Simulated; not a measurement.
All-electron atom: Am2+ in [Rn] 5f7. Method: Dirac Kohn-Sham, PBE, spin-unpolarised, spherical densities, point nucleus; open shells are shared between the two j in proportion to 2j + 1; computed with a radial shooting solver on a logarithmic mesh with Libxc functionals.

Unscreened Slater integrals over Kohn-Sham orbitals (eV). Large and small components are both included. Empty in this configuration: 7s1/2.

\begin{tabular}{lr}
integral & value \\ \hline
F0(5f7/2,5f7/2) & 18.527 \\
F2(5f7/2,5f7/2) & 8.9665 \\
F4(5f7/2,5f7/2) & 5.7741 \\
F6(5f7/2,5f7/2) & 4.2105 \\
F0(5f7/2,5f5/2) & 18.832 \\
F2(5f7/2,5f5/2) & 9.1300 \\
F4(5f7/2,5f5/2) & 5.8854 \\
G2(5f7/2,5f5/2) & 9.1185 \\
G4(5f7/2,5f5/2) & 5.8795 \\
G6(5f7/2,5f5/2) & 4.2898 \\
F0(5f7/2,6p3/2) & 15.119 \\
F2(5f7/2,6p3/2) & 6.7219 \\
G2(5f7/2,6p3/2) & 4.6564 \\
G4(5f7/2,6p3/2) & 3.3773 \\
F0(5f7/2,6p1/2) & 16.721 \\
G4(5f7/2,6p1/2) & 4.3768 \\
F0(5f7/2,7s1/2) & 8.8448 \\
G3(5f7/2,7s1/2) & 0.68844 \\
F0(5f5/2,5f5/2) & 19.150 \\
F2(5f5/2,5f5/2) & 9.3090 \\
F4(5f5/2,5f5/2) & 6.0087 \\
F0(5f5/2,6p3/2) & 15.271 \\
F2(5f5/2,6p3/2) & 6.6878 \\
G2(5f5/2,6p3/2) & 4.4951 \\
G4(5f5/2,6p3/2) & 3.2819 \\
F0(5f5/2,6p1/2) & 16.928 \\
G2(5f5/2,6p1/2) & 6.0346 \\
F0(5f5/2,7s1/2) & 8.8776 \\
G3(5f5/2,7s1/2) & 0.63970 \\
F0(6p3/2,6p3/2) & 13.583 \\
F2(6p3/2,6p3/2) & 7.4183 \\
F0(6p3/2,6p1/2) & 14.515 \\
G2(6p3/2,6p1/2) & 7.3975 \\
F0(6p3/2,7s1/2) & 8.5459 \\
G1(6p3/2,7s1/2) & 1.1387 \\
F0(6p1/2,6p1/2) & 15.765 \\
F0(6p1/2,7s1/2) & 8.7165 \\
G1(6p1/2,7s1/2) & 0.64881 \\
F0(7s1/2,7s1/2) & 7.1078 \\
\end{tabular}

Timing: the calculation behind this took 0.24 s on one thread (processor not recorded).
